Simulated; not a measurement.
Program: an electronic-structure code.

input.yaml

```yaml
accuracy: low
crystal:
  lattice:
    - [0.0, 5.43, 5.43]
    - [5.43, 0.0, 5.43]
    - [5.43, 5.43, 0.0]
  atoms:
    - { symbol: Si, position: [0.3609778, -0.29379143, 0.11433349] }
    - { symbol: Si, position: [0.06164745, 0.35233605, 0.10604491] }
    - { symbol: Si, position: [0.21143546, -0.20972702, 0.55341764] }
    - { symbol: Si, position: [0.19579201, 0.47382781, 0.30799782] }
    - { symbol: Si, position: [-0.11178919, 0.7273032, 0.44006993] }
    - { symbol: Si, position: [0.51571772, 0.39439371, 0.50395061] }
    - { symbol: Si, position: [-0.16032583, 0.64878078, 0.78701272] }
    - { symbol: Si, position: [-0.35299286, 0.67177246, 1.13633659] }
    - { symbol: Si, position: [0.12776039, -0.0755159, -0.19045468] }
    - { symbol: Si, position: [0.46355522, 0.02476587, -0.21811954] }
    - { symbol: Si, position: [0.55044033, 0.1824639, 0.34100595] }
    - { symbol: Si, position: [0.96469968, 0.03631242, 0.22475074] }
    - { symbol: Si, position: [0.52968574, 0.39157246, -0.18631603] }
    - { symbol: Si, position: [0.82661617, 0.19579158, -0.07025588] }
    - { symbol: Si, position: [0.14961581, 0.33529855, 0.76475554] }
    - { symbol: Si, position: [0.50545956, 0.82388277, 0.55623882] }
    - { symbol: Si, position: [0.41955153, 1.06225368, 0.08126507] }
basis:
  ecutwfc: 420.0
kpoints:
  mp_grid: { grid: [2, 2, 2] }
hamiltonian:
  xc: lda
  pseudopotentials: { kind: paw, paw: { folder: soft_1 } }
scf:
  occupations: { method: fermi_dirac, width: 0.02 }
  lower_state_search: "off"
  max_iter: 2
md:
  timestep: 2
  n_steps: 25
  ensemble: nve
  temperature: 2100.0
  initial_velocities: maxwell_boltzmann
  seed: 95852
```

Launched with:

```bash
$ dft run input.yaml --threads 1 --pin off --max-ram 3072MiB --backend cpu --events-out ev --progress --plain --runs-dir out
```

What does the program answer?

The run did not converge.

```
[...]
Error: did not converge after 2 iterations: dr2 = 1.99e0 (threshold 1.70e-8), under the density mixer `msr1`, which `scf.mixing.algorithm: auto` chose by the deck's other keys (type `scf.mixing.algorithm: msr1` to keep it); raise `scf.max_iter`, which need not help a stalled SCF, or adjust the mixing (`scf.mixing`) or, under a smearing, its width (`scf.occupations.width`, in either direction: another width is another result); the deck sets no `scf.convergence.dr2_threshold`, so that threshold …
```

Time and hardware: the run behind this (17 atoms in its input, 2 SCF iterations) lasted 3.3 s of wall time on one thread of Arm Neoverse V1, with a peak memory of 0.42 GiB. The host was shared with other jobs. The program was a development build.
